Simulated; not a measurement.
Exchange energies: the exact (Fock) value of the Kohn-Sham orbitals and density-functional approximations, as 100 (|E| - |E exact|)/|E exact|, negative where the magnitude is too small. Species: Bh [Rn] 5f14 6d5 7s2; Rf2+ [Rn] 5f14 7s2; Mn22+ [He] 2s1; Mg+ [Ne] 3s1. All-electron calculation, non-relativistic Kohn-Sham, LDA (Slater exchange, Perdew-Wang correlation), spin-polarised, spherical densities, point nucleus. Program: a radial shooting solver on a logarithmic mesh with Libxc functionals. Every spin shell is full or empty, so the densities are truly spherical. Functionals are evaluated on that one density, not self-consistently.

functional             Bh      Rf2+     Mn22+       Mg+
exact (hartree)  -552.957  -527.341  -17.6392  -15.7784
LDA                 -3.32     -3.34    -13.18     -8.54
PW86                -0.48     -0.44     +0.31     +0.78
WC                  -0.55     -0.53     -3.36     -1.62
AM05                -3.18     -3.19    -10.32     -7.32
B86b                -0.02     +0.01     -0.49     +0.26
APBE                +0.19     +0.22     +0.16     +0.80
revTPSS             -0.88     -0.86     +0.21     -0.16
MS2                 -0.68     -0.66     +0.33     +0.34
Tao-Mo              -0.82     -0.80     +0.43     +0.16
MVS                 +0.02     +0.04     -0.43     -0.08

Timing: 4 timed runs behind this needed 0.11 to 0.53 s of wall time each, on one thread (processor not recorded).
